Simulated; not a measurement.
Values are calculated unless marked as measured or tabulated.
All-electron atom: Os4+ in [Kr] 4d10 4f14 5s2 5p5.5 5d4 6d0.5 (fractional occupations, a model configuration). Level of theory: Dirac Kohn-Sham, LDA (Slater exchange, Perdew-Wang correlation), spin-unpolarised, spherical densities, point nucleus; open shells fill j = l - 1/2 first (a radial shooting solver on a logarithmic mesh with Libxc functionals).

X-ray form factor f0, the Fourier transform of the density (f0(0) = 72):

| sin(theta)/lambda (1/angstrom) | f0 (electrons) |
|---|---|
| 0.05 | 71.314 |
| 0.1 | 69.464 |
| 0.15 | 66.858 |
| 0.2 | 63.805 |
| 0.25 | 60.509 |
| 0.3 | 57.138 |
| 0.4 | 50.702 |
| 0.5 | 45.084 |
| 0.6 | 40.302 |
| 0.8 | 32.615 |
| 1 | 26.735 |
| 1.25 | 21.460 |
| 1.5 | 18.053 |
| 2 | 14.234 |

Time and hardware: the run behind this needed 0.24 s of wall time on one thread (processor not recorded).
